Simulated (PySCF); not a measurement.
# A small calculation by hand: chemical shift, span and skew from a shielding tensor

Al(Cl)2(Me)(NH3) (CH6AlCl2N), SMILES N.[CH3][Al]([Cl])[Cl] (of its parts, which are bonded in the computed structure), neutral, multiplicity 1. Atoms are numbered in the order given.

```xyz
11

Al     0.1333    -0.3042     0.0000
Cl     0.2914     0.8571     1.7979
Cl     0.2914     0.8571    -1.7979
C      0.8771    -2.1025     0.0000
H      1.9789    -2.0649     0.0000
H      0.5789    -2.6773    -0.8929
H      0.5789    -2.6773     0.8929
N     -1.8960    -0.5122     0.0000
H     -2.2720    -0.0439    -0.8273
H     -2.2720    -0.0439     0.8273
H     -2.2244    -1.4788     0.0000
```
Charge 0, spin multiplicity 1.

The structure is a stationary point at PBE0-D3(BJ)/def2-SVP. The structure was generated by enumeration; whether it is a known compound was not checked.

GIAO shieldings from B3LYP/pcSseg-1 (PySCF), non-relativistic, no solvent. The symmetric part of the tensor of N8 has the principal values 202.7, 217.6, 225.8 ppm. The same nucleus in NH3 has σ = 265.5 ppm at this level (PySCF, at its B3LYP-D3(BJ)/def2-TZVP geometry). Without spin–orbit terms, shifts of atoms bonded to Cl or Br come out too high.

Question: Work out the isotropic shielding, the ¹⁵N shift against NH3, the span and the skew.

Answer: 
σ(iso) = (σ11 + σ22 + σ33)/3 = 215.4 ppm. δ = σ(ref) − σ(iso) = 265.5 − (215.4) = 50.1 ppm.
Span Ω = σ33 − σ11 = 23.1 ppm. Skew κ = 3(σ(iso) − σ22)/Ω = -0.29. Tumbling in solution averages the tensor to δ; in a static solid the shielding alone would spread this spin-1/2 line over Ω.
